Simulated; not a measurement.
Program: an electronic-structure code.

Input:

```yaml
crystal:
  lattice:
    - [0.0, 5.43, 5.43]
    - [5.43, 0.0, 5.43]
    - [5.43, 5.43, 0.0]
  atoms:
    - { symbol: Si, position: [0.00693869, 0.00212736, -0.01475891] }
    - { symbol: Si, position: [0.1216717, 0.12946016, 0.11888264] }
    - { symbol: Si, position: [-0.00740014, -0.00043376, 0.50769407] }
    - { symbol: Si, position: [0.12845713, 0.1327629, 0.61080666] }
    - { symbol: Si, position: [0.00631467, 0.50543854, -0.01479494] }
    - { symbol: Si, position: [0.12889826, 0.62917908, 0.11185403] }
    - { symbol: Si, position: [0.00426854, 0.50472126, 0.48528568] }
    - { symbol: Si, position: [0.1280043, 0.62742232, 0.61076157] }
    - { symbol: Si, position: [0.48981858, -0.01177539, 0.03520611] }
    - { symbol: Si, position: [0.63118579, 0.13076266, 0.11974089] }
    - { symbol: Si, position: [0.50083897, 0.00046198, 0.50740597] }
    - { symbol: Si, position: [0.61258359, 0.11183475, 0.66375652] }
    - { symbol: Si, position: [0.50185307, 0.50632847, -0.01413397] }
    - { symbol: Si, position: [0.63032506, 0.61991802, 0.11934115] }
    - { symbol: Si, position: [0.50028844, 0.49169915, 0.50751919] }
    - { symbol: Si, position: [0.63229726, 0.62807806, 0.61144245] }
    - { symbol: Cu, position: [0.73890838, 0.23585335, 0.29234959] }
total_charge: 1
basis:
  ecutwfc: 420.0
kpoints:
  mp_grid: { grid: [2, 2, 2] }
hamiltonian:
  xc: pbe
  pseudopotentials: { kind: paw, paw: { folder: soft_1 } }
scf:
  occupations: { method: gaussian, width: 0.05 }
  lower_state_search: "off"
  max_iter: 97
neb:
  images: 2
  f_tol: 0.05
  max_iterations: 8
  order_check: false
  final_atoms:
    - { symbol: Si, position: [-0.00470548, -0.00420954, -0.00388306] }
    - { symbol: Si, position: [0.11960937, 0.12041715, 0.12072143] }
    - { symbol: Si, position: [-0.00346441, -0.00317154, 0.49261792] }
    - { symbol: Si, position: [0.11884331, 0.11849008, 0.62320714] }
    - { symbol: Si, position: [-0.00333833, 0.49229788, -0.00301749] }
    - { symbol: Si, position: [0.11903547, 0.62288139, 0.11858453] }
    - { symbol: Si, position: [0.00601334, 0.49421693, 0.49438101] }
    - { symbol: Si, position: [0.13331982, 0.62447572, 0.62463186] }
    - { symbol: Si, position: [0.49144913, -0.00264348, -0.00261481] }
    - { symbol: Si, position: [0.62234485, 0.11925325, 0.11916147] }
    - { symbol: Si, position: [0.4945095, 0.00454924, 0.49515216] }
    - { symbol: Si, position: [0.62425485, 0.13297156, 0.62511624] }
    - { symbol: Si, position: [0.49475563, 0.49522801, 0.00416971] }
    - { symbol: Si, position: [0.62440823, 0.62511249, 0.13287268] }
    - { symbol: Si, position: [0.51278501, 0.5127395, 0.51274675] }
    - { symbol: Si, position: [0.63762241, 0.63626375, 0.63590633] }
    - { symbol: Cu, position: [0.39077367, 0.38820357, 0.3875179] }
  optimiser: bfgs
```

Launched with:

```bash
$ dft run input.yaml --threads 1 --pin off --max-ram 3072MiB --backend cpu --events-out ev --progress --plain --runs-dir out
```

**Question.** What happens when this is run?

**Answer.** The program refused the input.

```
Error: YAML parse error: error: line 59 column 14: unknown variant `bfgs`, expected one of quadratic_models, fire, lbfgs
  --> <input>:59:14
   |
57 |     - { symbol: Si, position: [0.63762241, 0.63626375, 0.63590633] }
58 |     - { symbol: Cu, position: [0.39077367, 0.38820357, 0.3875179] }
59 |   optimiser: bfgs
   |              ^ unknown variant `bfgs`, expected one of quadratic_models, fire, lbfgs
60 | checkpoint: { write: ck, compress: false, write_wavefunctions: false, write_ev…
```

The PBE path search behind this (17 atoms in its input) lasted 0.02 s of wall time on one thread of Arm Neoverse V1. The host was shared, and the program was a development build.
